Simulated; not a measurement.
All-electron atom: Ga V in [Ar] 3d9.

Method: Dirac Kohn-Sham, LDA (Slater exchange, Perdew-Zunger correlation), spin-unpolarised, spherical densities, finite nucleus; open shells fill j = l - 1/2 first; Fermi nuclear charge, rms radius 3.9973 fm; computed with a radial shooting solver on a logarithmic mesh with Libxc functionals.

Energy parts (hartree):
part                       energy
total                 -1936.66796
kinetic                1974.53231
electron-nucleus      -4618.34260
Hartree                 778.16067
exchange-correlation    -71.01835

Orbitals (lengths in bohr, moments of r in powers of bohr; <r^-3> diverges for s and p1/2; r(max) is where P^2 peaks):
orbital,occ.,eigenvalue (hartree),<r^-3>,<1/r>,r(max),<r^4>
1s1/2,2,-377.3196,-,31.26,0.03183,0.00002612
2s1/2,2,-48.48047,-,6.872,0.1828,0.005466
2p1/2,2,-43.21652,-,6.839,0.1445,0.003857
2p3/2,4,-42.20235,859.4,6.664,0.1474,0.004101
3s1/2,2,-7.54758,-,2.206,0.5638,0.3777
3p1/2,2,-5.83858,-,2.085,0.5592,0.4638
3p3/2,4,-5.70188,116.7,2.043,0.5674,0.4925
3d3/2,4,-2.80502,13.10,1.743,0.5215,1.063
3d5/2,5,-2.78625,12.76,1.732,0.5242,1.087
4s1/2,0,-1.87211,-,0.7427,1.608,19.43
4p1/2,0,-1.48042,-,0.6571,1.787,31.54
4p3/2,0,-1.46401,14.15,0.6496,1.808,32.82
4d3/2,0,-0.90856,1.373,0.4935,2.400,107.1
4d5/2,0,-0.90659,1.349,0.4925,2.407,108.1
4f5/2,0,-0.54477,0.04359,0.2944,3.407,457.8
4f7/2,0,-0.54474,0.04356,0.2944,3.407,457.9

The highest occupied level is 3d5/2 at -75.818 eV. Summed over all electrons, <r^2> = 10.78 bohr^2, which gives a Langevin (diamagnetic) susceptibility term of -8.54 x 10^-6 cm^3/mol. The electron density at the nucleus is 2.808e+04 e/bohr^3.

Run on one thread of a shared host, so times are rough (Intel(R) Xeon(R) Platinum 8375C CPU @ 2.90GHz): 0.1 s of CPU time, 0.1 s wall, 15 iterations on 2189 mesh points.
